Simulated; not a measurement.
**Nudged elastic band run: Sn₄H₃CS₈**

input.yaml

```yaml
crystal:
  lattice:
    - [7.4, 0.0, 0.0]
    - [-3.7, 6.408588, 0.0]
    - [0.0, 0.0, 14.9]
  atoms:
    - { symbol: Sn, position: [-0.01481155, -0.01246991, 0.12709652] }
    - { symbol: S, position: [0.31821823, 0.15378759, 0.22661143] }
    - { symbol: S, position: [0.15218092, 0.32116369, 0.02854554] }
    - { symbol: Sn, position: [-0.01476821, 0.48795711, 0.12702784] }
    - { symbol: S, position: [0.31826717, 0.65472906, 0.22657824] }
    - { symbol: S, position: [0.15265558, 0.82165341, 0.02793404] }
    - { symbol: Sn, position: [0.48524393, -0.01229658, 0.12721886] }
    - { symbol: S, position: [0.81838434, 0.15418193, 0.22620161] }
    - { symbol: S, position: [0.65129276, 0.32111943, 0.02847796] }
    - { symbol: Sn, position: [0.48520431, 0.48771338, 0.12826578] }
    - { symbol: S, position: [0.81963082, 0.6548563, 0.22661622] }
    - { symbol: S, position: [0.65143721, 0.8204004, 0.02847547] }
    - { symbol: C, position: [0.55641043, 0.54298435, 0.4401712], spin: 0.17 }
    - { symbol: H, position: [0.67890138, 0.50510842, 0.45103002] }
    - { symbol: H, position: [0.59373706, 0.70475314, 0.43994742] }
    - { symbol: H, position: [0.39610411, 0.41900929, 0.43107716] }
magnetization:
  spin_polarized: true
basis:
  ecutwfc: 420.0
kpoints:
  mp_grid: { grid: [2, 2, 1] }
hamiltonian:
  xc: pbe
scf:
  occupations: { method: gaussian, width: 0.05 }
  lower_state_search: "off"
neb:
  images: 5
  f_tol: 0.05
  initial_path: idpp
  max_iterations: 18
  spring: { min: 2.0, max: 10.0 }
  final_atoms:
    - { symbol: Sn, position: [-0.03596194, -0.08957748, 0.12569803] }
    - { symbol: S, position: [0.28929658, 0.07967955, 0.23079818] }
    - { symbol: S, position: [0.11647282, 0.2520795, 0.03200085] }
    - { symbol: Sn, position: [-0.03376583, 0.43304084, 0.12611294] }
    - { symbol: S, position: [0.28294137, 0.58290831, 0.23005935] }
    - { symbol: S, position: [0.12254592, 0.74588258, 0.02198275] }
    - { symbol: Sn, position: [0.44517431, -0.0900291, 0.12554501] }
    - { symbol: S, position: [0.793755, 0.08899874, 0.22742971] }
    - { symbol: S, position: [0.63470421, 0.25145337, 0.03208043] }
    - { symbol: Sn, position: [0.45775366, 0.41601532, 0.13116424] }
    - { symbol: S, position: [0.79908706, 0.58202136, 0.23002386] }
    - { symbol: S, position: [0.62572439, 0.75189858, 0.03025538] }
    - { symbol: C, position: [0.79243719, 1.08309831, 0.34938636] }
    - { symbol: H, position: [0.93448258, 1.08586527, 0.37217337] }
    - { symbol: H, position: [0.78734247, 1.22021674, 0.37366467] }
    - { symbol: H, position: [0.65316627, 0.93936478, 0.37102084] }
  order_check: false
```

Run as:

```bash
$ dft run input.yaml --threads 2 --pin off --max-ram 5120MiB --backend cpu --events-out ev --progress --plain --runs-dir out
```

Output, in part (warnings, iteration lines):

```
WARN: the starting moments were not kept: the SCF closed with an absolute magnetisation of 1.1e-5 μB, where they sum to 0.17 μB in size (1 site). That is at most 0.1 of that sum. Measured as dr2_m measures the in/out step, that magnetisation stands 1.6e-11 eV from none, at or under the …
NEB end point (image 0): max|allowed force component| = 2.525e-2 eV/Å (the criterion of neb.relax_end_points is 1.000e-2)
NEB end point (image 6): max|allowed force component| = 1.747e-2 eV/Å (the criterion of neb.relax_end_points is 1.000e-2)
NEB iter   1: max|band force component| = 4.381e0 eV/Å  barrier→ = 0.5139 eV  barrier← = 1.7944 eV  Δτ_max = 0.1988 Å  (115 SCF iters)
NEB iter   2: max|band force component| = 4.188e0 eV/Å  barrier→ = 0.4904 eV  barrier← = 1.7710 eV  Δτ_max = 0.2000 Å  (70 SCF iters)
NEB iter   3: max|band force component| = 5.027e0 eV/Å  barrier→ = 0.0830 eV  barrier← = 1.3635 eV  Δτ_max = 0.2000 Å  (52 SCF iters)
NEB iter   4: max|band force component| = 2.450e0 eV/Å  barrier→ = 0.0964 eV  barrier← = 1.3770 eV  Δτ_max = 0.2000 Å  (51 SCF iters)
NEB iter   5: max|band force component| = 4.872e0 eV/Å  barrier→ = 0.0035 eV  barrier← = 1.2840 eV  Δτ_max = 0.2000 Å  (53 SCF iters)
NEB iter   6: max|band force component| = 6.386e0 eV/Å  barrier→ = 1.6024 eV  barrier← = 2.8829 eV  Δτ_max = 0.1004 Å  (56 SCF iters)
NEB iter   7: max|band force component| = 3.979e0 eV/Å  barrier→ = 0.6385 eV  barrier← = 1.9191 eV  Δτ_max = 0.2000 Å  (54 SCF iters)
NEB iter   8: max|band force component| = 2.211e0 eV/Å  barrier→ = 0.0692 eV  barrier← = 1.3498 eV  Δτ_max = 0.2000 Å  (52 SCF iters)
[... lines left out ...]
NEB iter  18: max|band force component| = 7.242e0 eV/Å  barrier→ = 0.8102 eV  barrier← = 2.0907 eV  Δτ_max = 0.2000 Å  (64 SCF iters)
Error: NEB band did not converge after 18 iterations: max|band force component| = 7.24e0 eV/Å (threshold 5.0e-2); raise `neb.max_iterations` in a new run, which can start from the last band evaluated (`neb.initial_path`, with `crystal.atoms` and `neb.final_atoms` set to its first and last images), …
```

The run ended unconverged. The band didn't meet its force threshold, so its energies are provisional: the largest band force was still 7.24 eV/Å, and over the last iterations the top moved between 0.04 and 0.81 eV. Neighbouring images lie up to 2.5 Å apart, so the band is torn or far too coarse. Limits of this set-up: coarse k mesh, slab without dipole correction, a typed lattice constant that wasn't relaxed here.

Final band (atoms are numbered from 1 in the order of the input):

```csv
image,path coordinate (Å),energy (eV),S8–C13 (Å)
0,0.00,0.00,5.06
1,1.99,0.81,4.16
2,3.88,0.00,3.52
3,4.76,0.02,3.05
4,5.20,0.11,3.10
5,5.86,-0.33,2.22
6,8.36,-1.28,1.82
```

The run took 29 min on 2 threads of Intel(R) Xeon(R) Platinum 8259CL CPU @ 2.50GHz (Skylake/Cascade Lake), with other jobs on the host, peak memory 2.7 GiB.
